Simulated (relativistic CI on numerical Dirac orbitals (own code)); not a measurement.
Cf XVIII: q coefficients and field-shift factors

Method of calculation: Dirac-Coulomb-Breit CI, orbitals from a KLI potential per configuration, derivatives by finite differences, unscaled Slater integrals, QED left out (own radial code, finite nucleus).

Configuration list (outside the closed core [Xe] 4f14 5d10): 5f6s², 6s²6p, 5f³, 5f6s6p, 5f²6s, 6s6p², 5f²6p, 5f6p², 6p³. Double excitations out of closed p, d and f shells are left out; levels of such configurations are missing from the list, as are those of other unlisted configurations, and high levels can miss mixing partners.

With x = (α/α₀)² − 1 an excitation energy changes as ω = ω₀ + qx; K = 2q/ω₀ is the relative enhancement. Terms are leading LS components, so labels can repeat. The field-shift factor is F = δν/δ⟨r²⟩ for the transition from the lowest level.

Lowest level 5f6s² ²F°5/2.

```tsv
Level	ω₀ (cm⁻¹)	q (cm⁻¹)	F (GHz/fm²)
5f6s² ²F°7/2	20055.9	15850	8.35
6s²6p ²P°1/2	20154.6	-448800	353
5f²6s ⁴H7/2	196037.4	493700	-1880
5f²6s ⁴H9/2	202158.7	497000	-1880
5f6s6p ⁴G5/2	204732.6	214400	-1680
5f²6s ⁴F3/2	204784.0	458300	-1850
5f²6s ⁴F5/2	213370.0	309500	-1750
5f²6s ⁴H11/2	215995.2	512500	-1870
5f²6s ⁴F7/2	217370.3	382700	-1790
5f²6s ⁴F9/2	219308.9	482000	-1860
5f²6s ⁴F7/2	228114.0	357000	-1800
5f²6s ⁴H13/2	228272.9	520900	-1870
5f²6s ²H9/2	229241.1	513500	-1900
```

At this charge transitions that keep the count of f electrons are usually good to a few per cent. Terms inside the open d or f shell come out 10 to 20 % too wide with unscaled integrals. Levels that differ in their count of f electrons can be misplaced by several ten thousand cm⁻¹, since the correlation energy of f electrons is missing or only estimated; rates across such gaps can be off by orders of magnitude.

Q: Which transition from the lowest level has the largest |K|?

A: 6s²6p ²P°1/2 at 20154.6 cm⁻¹, K = -44.5.
